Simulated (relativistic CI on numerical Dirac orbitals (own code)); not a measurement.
Forbidden transitions in Rf³¹⁺

Computed by Dirac-Coulomb-Breit CI, separate exchange-only KLI orbitals for each configuration, a model potential for QED, unscaled Slater integrals (own radial code, finite nucleus).

Configurations in the expansion (outside the closed core [Kr] 4d10 4f14): 5s²5p⁶5d⁵, 5s²5p⁶5d⁴5f, 5s²5p⁵5d⁶, 5s²5p⁶5d⁴6s, 5s²5p⁶5d⁴5g, 5s²5p⁵5d⁵5f, 5s5p⁶5d⁶, 5s²5p⁶5d⁴6p, 5s²5p⁶5d³5f6s, 5s²5p⁵5d⁵5g, 5s5p⁶5d⁵5f, 5s²5p⁶5d³6s6p, 5s²5p⁶5d⁴6d, 5s²5p⁶5d⁴7s, 5s²5p⁶5d³6s², 5s²5p⁶5d²5f6s², 5s²5p⁶5d²5g6s², 5s²5p⁵5d³5f6s², 5p⁶5d⁷, 5p⁵5d⁸, 5p⁵5d⁷5f. Double excitations out of closed p, d and f shells are left out; levels of such configurations are missing from the list, as are those of other unlisted configurations, and high levels can miss mixing partners. These lack a partner that the ground configuration has and come out too high: 5s²5p⁵5d⁵5g.

```tsv
λ vac (nm)	Lower	Upper	Type	A (s⁻¹)	log gf
29.410	5s²5p⁶5d⁵ ⁶S5/2 [2]	5s²5p⁶5d⁵ ²D5/2 [27]	M1	1.48e+04	-5.94
32.070	5s²5p⁶5d⁵ ⁴G7/2 [3]	5s²5p⁶5d⁵ ²D5/2 [27]	M1	1.70e+04	-5.80
41.566	5s²5p⁶5d⁵ ⁴D3/2 [5]	5s²5p⁶5d⁵ ⁴P1/2 [23]	M1	6.74e+04	-5.46
42.875	5s²5p⁶5d⁵ ⁶S5/2 [2]	5s²5p⁶5d⁵ ⁴P3/2 [18]	M1	7.82e+04	-5.06
43.371	5s²5p⁶5d⁵ ²G9/2 [6]	5s²5p⁶5d⁵ ²G7/2 [24]	M1	3.87e+04	-5.06
43.477	5s²5p⁶5d⁵ ²D3/2 [10]	5s²5p⁶5d⁵ ²D5/2 [27]	M1	3.83e+04	-5.19
43.500	5s²5p⁶5d⁵ ²F7/2 [9]	5s²5p⁶5d⁵ ²G9/2 [25]	M1	3.99e+04	-4.95
43.583	5s²5p⁶5d⁵ ⁴G7/2 [3]	5s²5p⁶5d⁵ ⁴F5/2 [22]	M1	6.37e+04	-4.96
44.550	5s²5p⁶5d⁵ ⁴D3/2 [5]	5s²5p⁶5d⁵ ⁴F5/2 [22]	M1	2.65e+04	-5.32
45.263	5s²5p⁶5d⁵ ²D5/2 [7]	5s²5p⁶5d⁵ ²G7/2 [24]	M1	1.80e+04	-5.35
45.360	5s²5p⁶5d⁵ ⁴G7/2 [3]	5s²5p⁶5d⁵ ²H9/2 [19]	M1	2.86e+04	-5.05
46.001	5s²5p⁶5d⁵ ⁴D7/2 [12]	5s²5p⁶5d⁵ ²F7/2 [29]	M1	8.53e+04	-4.66
46.317	5s²5p⁶5d⁵ ⁶S5/2 [11]	5s²5p⁶5d⁵ ⁴P5/2 [28]	M1	3.31e+05	-4.19
46.387	5s²5p⁶5d⁵ ²H11/2 [4]	5s²5p⁶5d⁵ ²H9/2 [19]	M1	3.35e+04	-4.97
47.300	5s²5p⁶5d⁵ ²F7/2 [9]	5s²5p⁶5d⁵ ²G7/2 [24]	M1	3.98e+04	-4.97
47.519	5s²5p⁶5d⁵ ⁴G9/2 [14]	5s²5p⁶5d⁵ ²F7/2 [29]	M1	9.88e+04	-4.57
48.140	5s²5p⁶5d⁵ ⁶S5/2 [2]	5s²5p⁶5d⁵ ⁴D7/2 [12]	M1	3.84e+04	-4.97
48.410	5s²5p⁶5d⁵ ²G9/2 [6]	5s²5p⁶5d⁵ ²G7/2 [20]	M1	2.97e+04	-5.08
49.034	5s²5p⁶5d⁵ ²G9/2 [6]	5s²5p⁶5d⁵ ²H9/2 [19]	M1	1.03e+05	-4.43
49.042	5s²5p⁶5d⁵ ⁴G7/2 [3]	5s²5p⁶5d⁵ ²F5/2 [17]	M1	5.05e+04	-4.96
49.425	5s²5p⁶5d⁵ ²D5/2 [7]	5s²5p⁶5d⁵ ²D3/2 [21]	M1	3.63e+04	-5.27
49.987	5s²5p⁶5d⁵ ⁴D3/2 [5]	5s²5p⁶5d⁵ ⁴P3/2 [18]	M1	1.28e+05	-4.72
50.270	5s²5p⁶5d⁵ ⁴D3/2 [5]	5s²5p⁶5d⁵ ²F5/2 [17]	M1	2.20e+04	-5.30
51.158	5s²5p⁶5d⁵ ⁴D7/2 [12]	5s²5p⁶5d⁵ ⁴P5/2 [28]	M1	7.03e+04	-4.78
51.606	5s²5p⁶5d⁵ ²F7/2 [9]	5s²5p⁶5d⁵ ⁴F5/2 [22]	M1	5.64e+04	-4.87
51.748	5s²5p⁶5d⁵ ²D5/2 [1]	5s²5p⁶5d⁵ ⁴D3/2 [5]	M1	1.40e+05	-4.65
51.813	5s²5p⁶5d⁵ ²F5/2 [17]	5s²5p⁶5d⁵ ²F7/2 [29]	M1	4.70e+04	-4.82
52.246	5s²5p⁶5d⁵ ⁴D3/2 [5]	5s²5p⁶5d⁵ ⁴D1/2 [16]	M1	1.34e+05	-4.96
52.323	5s²5p⁶5d⁵ ²H11/2 [4]	5s²5p⁶5d⁵ ²I13/2 [15]	M1	2.11e+04	-4.92
53.117	5s²5p⁶5d⁵ ²D5/2 [1]	5s²5p⁶5d⁵ ⁴G7/2 [3]	M1	6.40e+04	-4.66
53.357	5s²5p⁶5d⁵ ²F7/2 [9]	5s²5p⁶5d⁵ ²G7/2 [20]	M1	1.79e+04	-5.21
53.391	5s²5p⁶5d⁵ ⁶S5/2 [2]	5s²5p⁶5d⁵ ⁶S5/2 [11]	M1	2.53e+05	-4.19
53.630	5s²5p⁶5d⁵ ⁴G7/2 [3]	5s²5p⁶5d⁵ ⁴G9/2 [14]	M1	5.44e+04	-4.63
54.116	5s²5p⁶5d⁵ ²F7/2 [9]	5s²5p⁶5d⁵ ²H9/2 [19]	M1	1.66e+04	-5.14
55.072	5s²5p⁶5d⁵ ²H11/2 [4]	5s²5p⁶5d⁵ ⁴G9/2 [14]	M1	3.51e+04	-4.80
55.704	5s²5p⁶5d⁵ ⁴G7/2 [3]	5s²5p⁶5d⁵ ⁴D7/2 [12]	M1	5.64e+04	-4.68
55.905	5s²5p⁶5d⁵ ²D5/2 [7]	5s²5p⁶5d⁵ ⁴P3/2 [18]	M1	4.93e+04	-5.03
56.259	5s²5p⁶5d⁵ ²D5/2 [7]	5s²5p⁶5d⁵ ²F5/2 [17]	M1	5.40e+04	-4.81
56.478	5s²5p⁶5d⁵ ²H11/2 [4]	5s²5p⁶5d⁵ ⁴G11/2 [13]	M1	8.97e+04	-4.29
60.450	5s²5p⁶5d⁵ ²G9/2 [6]	5s²5p⁶5d⁵ ⁴G11/2 [13]	M1	1.52e+04	-5.00
61.349	5s²5p⁶5d⁵ ²G9/2 [6]	5s²5p⁶5d⁵ ⁴D7/2 [12]	M1	3.54e+04	-4.80
62.477	5s²5p⁶5d⁵ ²D5/2 [1]	5s²5p⁶5d⁵ ⁶S5/2 [2]	M1	1.33e+05	-4.33
62.858	5s²5p⁶5d⁵ ⁴G7/2 [3]	5s²5p⁶5d⁵ ⁶S5/2 [11]	M1	1.77e+04	-5.20
65.204	5s²5p⁶5d⁵ ²D5/2 [7]	5s²5p⁶5d⁵ ⁴D7/2 [12]	M1	2.42e+04	-4.91
67.732	5s²5p⁶5d⁵ ²D3/2 [10]	5s²5p⁶5d⁵ ⁴F5/2 [22]	M1	3.52e+04	-4.84
```

Terms are leading LS components. Brackets give the number of a level in order of energy, since labels repeat. The list gives strong lines, with weight on those to low levels, among the lowest 400 of 10734 levels, so that lines to higher ones, which can be the strongest, are missing. Levels whose partners in the same complex of configurations lie outside the list can be far off, and so can their lines. Rates are taken at the computed energies, electric ones in the length gauge.

At this charge energies of transitions that change n are usually good to better than 1 %, and those within a shell (Δn = 0) to a few per cent. Terms inside the open d or f shell come out 10 to 20 % too wide with unscaled integrals.

LS names give the leading component of a level, which can be under half, so a name can repeat, a term be missing and a line seem to break the LS rules.

Time and hardware: the calculation behind this took 17 s of wall time on one thread of Arm Neoverse V2. The host was shared with other jobs.
